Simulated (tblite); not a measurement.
Species: C₆H₁₀FN₃.
SMILES with atom numbers: `[CH3:1][CH:2]([CH3:3])[CH2:4][n:5]1[cH:6][c:7]([F:8])[n:9][n:10]1` (hydrogens: H11, H12, H13 on C1; H14 on C2; H15, H16, H17 on C3; H18, H19 on C4; H20 on C6)

Geometry (GFN2-xTB, Å), atoms numbered from 1 in this order:
```
atom  x, y, z in Å
C1    -2.4871    0.7299   -0.0860
C2    -1.1172    0.2157    0.3464
C3    -1.0726   -1.3087    0.2931
C4    -0.0371    0.8334   -0.5572
N5     1.2862    0.4933   -0.1158
C6     2.0898   -0.5013   -0.5534
C7     3.1986   -0.3817    0.2603
F8     4.2978   -1.1233    0.2459
N9     3.0166    0.6323    1.1134
N10    1.8658    1.1465    0.8778
H11   -2.5334    1.8140   -0.0205
H12   -2.6974    0.4372   -1.1127
H13   -3.2621    0.3151    0.5526
H14   -0.9168    0.5404    1.3723
H15   -0.1031   -1.6848    0.6122
H16   -1.2704   -1.6633   -0.7168
H17   -1.8278   -1.7261    0.9536
H18   -0.1621    0.4851   -1.5851
H19   -0.1203    1.9226   -0.5292
H20    1.8475   -1.1656   -1.3536
```

Computed values, GFN2-xTB/tblite, gas phase, harmonic and unscaled. The method is semi-empirical: single wavenumbers can be off by several per cent or more. One conformer, not necessarily the lowest.

Harmonic wavenumbers (cm⁻¹): 38.7, 58.3, 83.5, 202.9, 228.5, 243.4, 277.9, 312.1, 352.1, 419.7, 433.4, 438.2, 624.0, 654.8, 691.0, 754.2, 792.1, 869.6, 907.2, 953.4, 979.1, 990.5, 1040.7, 1055.7, 1094.0, 1110.7, 1154.1, 1179.1, 1211.3, 1284.5, 1298.1, 1307.3, 1331.4, 1336.0, 1406.7, 1411.8, 1424.1, 1435.7, 1457.9, 1492.6, 1497.7, 1503.0, 1509.2, 1544.8, 2953.1, 2978.1, 2981.7, 3026.3, 3033.1, 3036.0, 3043.9, 3051.2, 3054.5, 3209.9.

A = 3526, B = 695.7, C = 639.2 MHz; mass 143.086 u (most abundant isotopes); point group C1, symmetry number 1.

What is the zero-point energy?

½Σν̃ = 35379 cm⁻¹ = 101.16 kcal/mol.

What is S at 273.15 K and 1 bar for an ideal gas of classical rigid rotors and harmonic oscillators?

Translation 40.38, rotation 29.45, vibration 26.35: S = 96.2 cal/(mol K).

And Cp and H(273.15 K) − H(0)?

Cp = 35.56 cal/(mol K), of which vibrations give 27.62 (their classical limit is 54 R = 107.3); H(273.15 K) − H(0) = 5.93 kcal/mol without the zero-point energy, 3.76 from vibrations.

How do the functions run with temperature in this model?

```tsv
T (K)	S (cal/(mol K))	Cp (cal/(mol K))	H − H(0) (kcal/mol)	G − H(0) (kcal/mol)	ln q(vib)
50	60.1	13.1	0.52	-2.49	0.71
100	70.7	18.1	1.29	-5.77	1.94
298.15	99.4	38.2	6.86	-22.78	6.97
373.15	108.9	46.3	10.03	-30.59	8.87
500	124.1	58.4	16.69	-45.38	12.12
750	151.4	75.7	33.62	-79.90	18.44
1000	174.7	86.6	54.00	-120.74	24.43
```

q(vib) and H(0) count from the zero-point level.

Which modes carry the vibrational entropy at 273.15 K?

38.7 cm⁻¹: 5.15; 58.3 cm⁻¹: 4.34; 83.5 cm⁻¹: 3.64; 202.9 cm⁻¹: 1.95; 228.5 cm⁻¹: 1.73; 243.4 cm⁻¹: 1.62 cal/(mol K); the other 48 give 7.92 together.

What must be added to the electronic energy to get the Gibbs energy at 273.15 K and 1 bar?

ZPE + [H(273.15 K) − H(0)] − T·S = 101.16 + 5.93 − 26.27 = 80.82 kcal/mol.

Hindered rotation and anharmonicity are outside this model. Other conformers, if any are populated, would add a mixing term that is left out. The structure is chiral; the term R ln 2 for an equal mix with its mirror image is left out.
